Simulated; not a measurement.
The same substitution along the group F, Cl, Br.

Calculated with an electronic-structure code (gas phase, PBE0-D4/def2-TZVP geometries, no zero-point term in ΔE). CCSD(T)/CBS is the MP2 limit (def2-TZVPP, def2-QZVPP) plus CCSD(T) − MP2 in def2-TZVPP, frozen cores. This one scheme is used for every species. Functionals use def2-TZVPP. B3LYP here is the variant with VWN-RPA as its local correlation; programs differ in this. For Br outer-core shells are correlated without core-valence functions, which leaves a few kJ/mol of doubt a bond. Scalar relativity is left out up to krypton. Each species was taken in one conformer, which may not be the lowest.

```
                                                    reaction  r2SCAN-D4 (kcal/mol)  B3LYP-D4 (kcal/mol)  MP2/CBS(def2) (kcal/mol)  CCSD/CBS(def2) (kcal/mol)
      `C[SiH](F)F` + `CCCC(=O)O` → `CCCC(=O)OC` + `F[SiH2]F`                  24.2                 22.6                      24.7                       23.4
`C[SiH](Cl)Cl` + `CCCC(=O)O` → `CCCC(=O)OC` + dichlorosilane                  23.6                 22.3                      25.2                       23.1
  `C[SiH](Br)Br` + `CCCC(=O)O` → `CCCC(=O)OC` + `Br[SiH2]Br`                  23.4                 22.2                      25.5                       23.2
```

(1) Give the CCSD(T)/CBS values in the same order. (An estimate is asked.)

Largest T1 diagnostic: 0.013, for `CCCC(=O)O`.

Answers

(1) The calculation gave: 23.4, 23.3, 23.5 kcal/mol.

Wall-clock times of runs on species here (5 to 17 atoms): PBE0-D4/def2-TZVPP single point (8 runs), 0.6 to 7 s each on 2 to 4 threads, plus one NVIDIA H100 GPU for 2 of the runs; PBE0-D4/def2-TZVP vibrational analysis (6 runs), 4.1 s to 4.1 min each on 2 to 4 threads. They ran on various AMD EPYC and Arm Neoverse processors (where recorded). Some hosts and some GPUs were shared, and the program was a development build.
